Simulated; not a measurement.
Born–Oppenheimer molecular dynamics of Cl2H4SSi (8 atoms, charge 0, multiplicity 1). It starts at the highest image of a converged band. Of that band: Neighbouring images differ by up to 3.4 eV, so the band resolves the path poorly. A vibrational analysis at the climbing image gives one clearly imaginary mode, 1996i cm⁻¹: a first-order saddle point.

Computed with RHF/6-31G* in the program.

* ensemble: NVE (velocity Verlet)
* time step: 0.5 fs
* steps asked: 200
* starting velocities drawn for: 100 K
* seed: 6460

Frames 5 fs apart, positions in Å, forces in eV/Å.

Velocities at 5.0 fs (Å/ps):

```
Si 1.81 1.65 -1.28
H -4.02 1.97 -8.39
Cl -1.18 -0.26 0.77
Cl -1.53 -1.07 -0.30
H 4.41 -3.84 -10.84
S 1.42 -0.41 0.87
H -4.88 4.19 14.04
H 4.00 11.55 -3.51
```

```xyz
8
Properties=species:S:1:pos:R:3:forces:R:3 time_fs=5.0 energy_less_start_eV=0.018 T=77
Si 0.235 0.212 -0.002 -0.51 -0.43 0.33
H -0.179 0.001 1.620 0.25 0.18 -0.40
Cl 1.998 -0.344 -0.886 0.46 0.06 -0.15
Cl -1.126 1.446 -0.919 0.12 0.12 0.05
H -0.414 -1.074 -0.192 -0.25 -0.22 -0.04
S 1.253 2.120 1.161 -0.10 -0.10 0.33
H 2.403 1.603 1.590 -0.09 -0.02 -0.14
H 0.345 0.880 1.752 0.12 0.40 0.02
8
Properties=species:S:1:pos:R:3:forces:R:3 time_fs=10.0 energy_less_start_eV=-0.335 T=533
Si 0.240 0.216 -0.007 -2.16 -2.87 0.27
H -0.173 0.016 1.513 0.13 -0.38 -0.90
Cl 1.994 -0.345 -0.883 0.82 0.26 -0.16
Cl -1.133 1.442 -0.920 0.25 0.39 0.02
H -0.412 -1.096 -0.256 -0.02 0.26 -0.37
S 1.259 2.118 1.168 -0.45 0.19 1.01
H 2.385 1.614 1.647 0.15 -0.11 -0.08
H 0.413 1.039 1.736 1.27 2.26 0.22
8
Properties=species:S:1:pos:R:3:forces:R:3 time_fs=15.0 energy_less_start_eV=-1.174 T=1613
Si 0.228 0.197 -0.012 -1.78 -3.08 -3.14
H -0.129 -0.025 1.287 -0.13 -0.15 2.63
Cl 1.996 -0.344 -0.881 1.00 0.44 -0.12
Cl -1.138 1.440 -0.922 0.22 0.73 -0.11
H -0.423 -1.075 -0.406 -0.09 0.03 -0.48
S 1.268 2.123 1.177 3.94 3.88 -2.75
H 2.388 1.608 1.678 -0.03 0.08 -0.22
H 0.574 1.493 1.913 -3.12 -1.93 4.19
8
Properties=species:S:1:pos:R:3:forces:R:3 time_fs=20.0 energy_less_start_eV=-1.388 T=1890
Si 0.199 0.150 -0.036 -2.20 -2.94 0.27
H -0.083 -0.108 1.436 0.37 0.07 -1.11
Cl 2.004 -0.340 -0.880 0.91 0.62 0.05
Cl -1.142 1.442 -0.924 0.24 0.88 0.06
H -0.449 -1.039 -0.651 -0.01 0.04 0.34
S 1.291 2.147 1.182 -1.76 0.36 4.06
H 2.395 1.608 1.667 0.15 -0.10 -0.01
H 0.456 1.836 2.542 2.29 1.08 -3.67
8
Properties=species:S:1:pos:R:3:forces:R:3 time_fs=25.0 energy_less_start_eV=-2.475 T=3282
Si 0.152 0.079 -0.062 -1.39 -2.19 -0.03
H 0.023 -0.184 1.437 -0.03 0.03 -1.44
Cl 2.018 -0.332 -0.878 0.35 0.76 0.33
Cl -1.145 1.451 -0.925 0.37 0.72 0.35
H -0.480 -1.006 -0.828 -0.09 -0.40 0.63
S 1.305 2.175 1.214 0.83 1.28 0.86
H 2.423 1.596 1.647 -0.18 0.10 0.01
H 0.788 2.392 2.442 0.14 -0.29 -0.71
8
Properties=species:S:1:pos:R:3:forces:R:3 time_fs=30.0 energy_less_start_eV=-2.527 T=3352
Si 0.093 -0.010 -0.094 -0.53 -0.87 -4.49
H 0.125 -0.267 1.234 -0.24 -0.32 2.69
Cl 2.035 -0.319 -0.874 -0.46 0.75 0.45
Cl -1.144 1.464 -0.924 0.65 0.09 0.61
H -0.534 -1.066 -0.868 -0.21 -0.59 0.34
S 1.325 2.207 1.246 0.36 2.06 1.31
H 2.427 1.600 1.638 0.21 0.10 0.32
H 1.156 3.052 2.338 0.22 -1.21 -1.24
8
Properties=species:S:1:pos:R:3:forces:R:3 time_fs=35.0 energy_less_start_eV=-2.249 T=3001
Si 0.030 -0.109 -0.153 0.30 -1.25 0.08
H 0.162 -0.378 1.378 -0.50 0.68 -1.82
Cl 2.048 -0.301 -0.867 -1.32 0.48 0.37
Cl -1.139 1.478 -0.919 0.87 -0.75 0.67
H -0.628 -1.245 -0.818 0.08 0.11 0.25
S 1.351 2.252 1.280 0.88 3.75 2.74
H 2.458 1.635 1.691 -0.10 0.31 0.11
H 1.461 3.507 2.227 -0.22 -3.33 -2.38
8
Properties=species:S:1:pos:R:3:forces:R:3 time_fs=40.0 energy_less_start_eV=-2.716 T=3608
Si -0.030 -0.217 -0.215 0.87 0.35 -0.91
H 0.093 -0.355 1.230 -0.24 0.44 0.03
Cl 2.052 -0.280 -0.857 -1.94 0.01 0.20
Cl -1.129 1.487 -0.909 0.91 -1.51 0.50
H -0.710 -1.414 -0.720 0.09 0.21 -0.29
S 1.383 2.319 1.331 -1.52 -5.34 -1.26
H 2.480 1.727 1.772 0.05 -0.19 -0.02
H 1.754 3.392 1.665 1.80 6.03 1.75
8
Properties=species:S:1:pos:R:3:forces:R:3 time_fs=45.0 energy_less_start_eV=-2.395 T=3187
Si -0.083 -0.322 -0.287 1.30 2.02 -1.02
H -0.034 -0.227 1.124 -0.02 -0.04 1.03
Cl 2.044 -0.258 -0.847 -2.30 -0.44 0.07
Cl -1.112 1.486 -0.896 0.77 -1.92 0.09
H -0.771 -1.539 -0.683 0.06 0.00 -0.57
S 1.413 2.375 1.381 2.28 4.00 0.06
H 2.507 1.791 1.853 -0.05 -0.07 0.01
H 2.162 3.759 1.237 -2.05 -3.54 0.33
8
Properties=species:S:1:pos:R:3:forces:R:3 time_fs=50.0 energy_less_start_eV=-2.720 T=3601
Si -0.126 -0.410 -0.366 1.26 3.09 2.40
H -0.163 -0.132 1.189 0.09 -1.05 -1.93
Cl 2.019 -0.240 -0.835 -2.38 -0.72 -0.04
Cl -1.090 1.472 -0.883 0.56 -1.99 -0.37
H -0.811 -1.648 -0.772 0.32 0.37 -0.39
S 1.457 2.455 1.431 1.03 1.35 -0.17
H 2.524 1.836 1.934 -0.10 0.12 -0.06
H 2.183 3.507 0.904 -0.79 -1.17 0.56
8
Properties=species:S:1:pos:R:3:forces:R:3 time_fs=55.0 energy_less_start_eV=-2.896 T=3825
Si -0.158 -0.473 -0.428 1.50 2.76 -1.30
H -0.274 -0.257 0.930 -0.02 -0.66 2.15
Cl 1.979 -0.226 -0.824 -2.07 -0.79 -0.10
Cl -1.065 1.444 -0.872 0.33 -1.71 -0.63
H -0.783 -1.683 -0.959 0.19 0.22 -0.38
S 1.503 2.539 1.487 -0.04 0.64 -0.26
H 2.532 1.900 2.003 0.35 -0.04 0.00
H 2.178 3.131 0.480 -0.23 -0.42 0.53
8
Properties=species:S:1:pos:R:3:forces:R:3 time_fs=60.0 energy_less_start_eV=-2.590 T=3439
Si -0.177 -0.511 -0.495 0.99 2.17 1.33
H -0.385 -0.566 0.988 0.19 -0.50 -0.84
Cl 1.925 -0.218 -0.814 -1.51 -0.71 -0.09
Cl -1.037 1.405 -0.865 0.19 -1.45 -0.41
H -0.710 -1.658 -1.234 0.08 0.32 -0.20
S 1.546 2.622 1.543 2.05 0.60 -3.39
H 2.593 1.968 2.062 -0.22 0.22 -0.24
H 2.231 2.854 0.119 -1.77 -0.66 3.83
```

Of the whole run (100 fs, mean temperature of the second half 3659 K): The conserved energy stayed within 1.2 meV per atom of its start (net change -0.8 meV per atom), so the integration is sound. The kinetic energy rose, since the run started high on the potential surface and went downhill. It ends in pieces (Cl2H2Si + H2S), so much of that is their flight and rotation, not heat. A run of 0.1 ps of so small a system gives no equilibrium averages. The orbitals stay closed-shell, which can raise the energy where a bond breaks towards radicals; this wasn't checked here.

Run time: 4.3 min on 1 thread of Intel(R) Xeon(R) 6975P-C (Granite Rapids), with other jobs on the host, peak memory 0.19 GiB.
